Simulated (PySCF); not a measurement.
C₅H₉NOSi₂.
SMILES with atom numbers: `[N:1]#[C:2][Si:3]1([O:4][SiH3:5])[CH2:6][CH:7]=[CH:8][CH2:9]1`

NICS = −σ at a ghost point: NICS(0) at the centroid of the ring atoms, NICS(1) 1 Å to either side along the normal of their mean plane, zz for the tensor component along that normal. Level: GIAO PBE0/pcSseg-1 (PySCF, non-relativistic, gas phase) on the GFN2-xTB geometry, one conformer.

Ring bond lengths (Å), with Mayer bond orders in brackets: Si3–C6 1.901 (0.87), C6–C7 1.501 (1.06), C7–C8 1.322 (1.91), C8–C9 1.502 (1.06), C9–Si3 1.903 (0.87).

Task: What do the NICS probes read (ppm)?

Result: 
```csv
ring,type,NICS(0),"NICS(1), two faces","NICS(1)zz, two faces",rms pucker (Å),"centre to ring atoms, mean (Å)"
Si3–C6–C7–C8–C9,"5-membered ring with Si; formal bonds 1 double, 4 single",-1.5,-3.2 / -2.2,-2.4 / -0.5,0.01,1.37
```

Task: What do they say, and how far can they be read as aromaticity?

Result: 
- Si3–C6–C7–C8–C9: mean NICS(1)zz -1.5 ppm, near zero. Si3, C6, C9 have four or more neighbours, and the NICS criterion for π rings isn't applied.

Task: What field does 9.4 T along the ring normal induce along that normal at the second NICS(1) probe listed for ring Si3–C6–C7–C8–C9, 1 Å off the ring?

Result: NICSzz × B0 = -0.5 ppm × 9.4 T = -5 μT, against the applied field.

Task: Give the inner angles of the rings and the Hirshfeld charges of the ring atoms.

Result: 
- Si3–C6–C7–C8–C9: Si3 94.7° (+0.497 e), C6 103.2° (-0.163 e), C7 119.4° (-0.051 e), C8 119.4° (-0.051 e), C9 103.2° (-0.164 e); sum 540.0° against 540° for a flat convex ring.

Task: What are the shieldings of the ring atoms and their hydrogens in the same run (means over atoms taken as equivalent)?

Result: 
```csv
atoms,environment,σ isotropic (ppm)
Si3,oxygen-bound silicon,360.3
C6 (×2),sp3 carbon bound to silicon,163.4
C7 (×2),alkene CH carbon,49.7
H on C6 (×2),methylene hydrogen,29.88
H on C6 (×2),methylene hydrogen,30.03
H on C7 (×2),vinylic hydrogen,25.59
```

The PBE0/pcSseg-1 NMR shielding run behind this (18 atoms in its input) took 34 s of wall time on one thread of Arm Neoverse V2, with a peak memory of 0.95 GiB. The machine was shared with other jobs, which can slow a run.
